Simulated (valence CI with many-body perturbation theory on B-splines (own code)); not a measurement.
## Lr89+: calculated level list

Level of theory: configuration interaction combined with many-body perturbation theory (CI+MBPT): four valence electrons over a frozen Dirac-Fock core [Ne], a basis of 11 s, 11 p, 9 d, 7 f, 5 g, 2 h, 1 i functions for each j, with the one-electron correlation potential Σ1, the two-electron term Σ2, the three-electron term Σ3, Breit, model QED; selected CI, second order for the rest (own B-spline code, finite nucleus).

The last digits are not significant, and no measured levels were compared; by estimate large intervals hold to a few tenths of a per cent, small ones and those within an open d or f shell to about a per cent.

Levels 46 to 77 of 77, with energies above the lowest level, (3s^2 3p1/2^2) J=0. "Leading %" is the weight of the configuration and term that name the level; weights of strongly mixed levels are sums over their largest components and can fall short. In the jj column 3d3/2^4 stands for four electrons in 3d with j = 3/2. Lifetimes count E1, E2, E3, M1 and M2 decay at the calculated energies, and are blank where another channel may lead or the interval is too uncertain; long ones can be off by a factor of two.

| No. | Configuration | Term | J | E (Ry) | Leading % | g | Lifetime | Leading jj |
| --- | --- | --- | --- | --- | --- | --- | --- | --- |
| 46 | 3s2 3p 3d | 1P° | 1 | 332.55 | 61 | 1.065 | 397 fs | 3s^2 3p3/2 3d5/2 (99 %) |
| 47 | 3s2 3d2 | 3P | 0 | 335.10 | 34 |  | 4.93 fs | 3s^2 3d3/2^2 (55 %) |
| 48 | 3s 3p 3d2 | 5G° | 2 | 343.64 | 32 | 0.709 | 378 fs | 3s 3p1/2 3d3/2^2 (72 %) |
| 49 | 3p3 3d | 3P° | 0 | 345.99 | 43 |  | 195 fs | 3p1/2^2 3p3/2 3d3/2 (66 %) |
| 50 | 3s 3p2 3d | 5D | 4 | 346.01 | 46 | 1.361 | 3.23 ps | 3s 3p1/2 3p3/2 3d5/2 (99 %) |
| 51 | 3s 3p 3d2 | 5G° | 3 | 346.23 | 14 | 0.976 | 846 fs | 3s 3p1/2 3d3/2^2 (69 %) |
| 52 | 3s 3p 3d2 | 5G° | 2 | 346.40 | 20 | 0.838 | 42.3 fs | 3p1/2^2 3p3/2 3d3/2 (54 %) |
| 53 | 3p3 3d | 3D° | 1 | 346.94 | 28 | 1.005 | 73.4 fs | 3p1/2^2 3p3/2 3d3/2 (81 %) |
| 54 | 3p3 3d | 3F° | 3 | 348.27 | 19 | 1.023 | 16.0 fs | 3p1/2^2 3p3/2 3d3/2 (68 %) |
| 55 | 3s 3p2 3d | 3P | 2 | 348.36 | 34 | 1.339 | 129 fs | 3s 3p1/2 3p3/2 3d5/2 (96 %) |
| 56 | 3s 3p2 3d | 3G | 5 | 348.53 | 65 | 1.241 | 18.9 ps | 3s 3p1/2 3p3/2 3d5/2 (100 %) |
| 57 | 3s 3p2 3d | 3F | 3 | 349.37 | 37 | 1.309 | 346 fs | 3s 3p1/2 3p3/2 3d5/2 (99 %) |
| 58 | 3s 3p2 3d | 3D | 3 | 350.53 | 58 | 1.252 | 135 fs | 3s 3p1/2 3p3/2 3d5/2 (95 %) |
| 59 | 3s 3p2 3d | 3P | 1 | 350.89 | 32 | 1.158 | 318 fs | 3s 3p1/2 3p3/2 3d5/2 (99 %) |
| 60 | 3s 3p2 3d | 3F | 4 | 351.06 | 41 | 1.155 | 199 fs | 3s 3p1/2 3p3/2 3d5/2 (95 %) |
| 61 | 3s 3p 3d2 | 3D° | 1 | 351.20 | 34 | 0.771 | 13.4 fs | 3s 3p1/2 3d3/2^2 (97 %) |
| 62 | 3s 3p 3d2 | 3P° | 0 | 351.42 | 35 |  | 10.7 fs | 3s 3p1/2 3d3/2^2 (66 %) |
| 63 | 3s 3p2 3d | 1D | 2 | 351.49 | 34 | 1.094 | 88.5 fs | 3s 3p1/2 3p3/2 3d5/2 (97 %) |
| 64 | 3s 3p2 3d | 3D | 3 | 352.05 | 30 | 1.155 | 31.1 fs | 3s 3p1/2 3p3/2 3d5/2 (82 %) |
| 65 | 3s 3p 3d2 | 3P° | 1 | 352.15 | 15 | 1.089 | 10.5 fs | 3s 3p1/2 3d3/2^2 (84 %) |
| 66 | 3s 3p2 3d | 3F | 4 | 352.29 | 48 | 1.144 | 53.2 fs | 3s 3p1/2 3p3/2 3d5/2 (83 %) |
| 67 | 3s 3p 3d2 | 3D° | 2 | 352.56 | 15 | 1.102 | 7.94 fs | 3s 3p1/2 3d3/2^2 (82 %) |
| 68 | 3s 3p2 3d | 3P | 1 | 352.60 | 19 | 1.079 | 67.3 fs | 3s 3p1/2 3p3/2 3d5/2 (82 %) |
| 69 | 3s2 3d2 | 3P | 2 | 353.90 | 15 | 1.163 | 109 fs | 3s 3p1/2 3p3/2 3d5/2 (69 %) |
| 70 | 3s 3p2 3d | 3F | 3 | 354.07 | 21 | 1.118 | 22.5 fs | 3s 3p1/2 3p3/2 3d5/2 (81 %) |
| 71 | 3s 3p2 3d | 3D | 1 | 354.11 | 28 | 1.161 | 171 fs | 3s 3p1/2 3p3/2 3d5/2 (91 %) |
| 72 | 3s 3p2 3d | 3P | 0 | 354.38 | 53 |  | 159 fs | 3s 3p1/2 3p3/2 3d5/2 (96 %) |
| 73 | 3s 3p2 3d | 3D | 2 | 355.37 | 33 | 1.154 | 14.7 fs | 3s 3p1/2 3p3/2 3d5/2 (99 %) |
| 74 | 3s2 3d2 | 3F | 3 | 357.90 | 58 | 1.058 | 9.32 fs | 3s^2 3d3/2 3d5/2 (58 %) |
| 75 | 3s2 3d2 | 1G | 4 | 358.63 | 61 | 1.044 | 11.2 fs | 3s^2 3d3/2 3d5/2 (79 %) |
| 76 | 3s2 3d2 | 3P | 2 | 358.87 | 33 | 1.147 | 9.23 fs | 3s^2 3d3/2 3d5/2 (65 %) |
| 77 | 3s2 3d2 | 3P | 1 | 359.34 | 73 | 1.453 | 9.69 fs | 3s^2 3d3/2 3d5/2 (73 %) |

Run time: the calculation behind this needed 2.9 min of wall time on one thread of Arm Neoverse V2. The host was shared with other jobs.
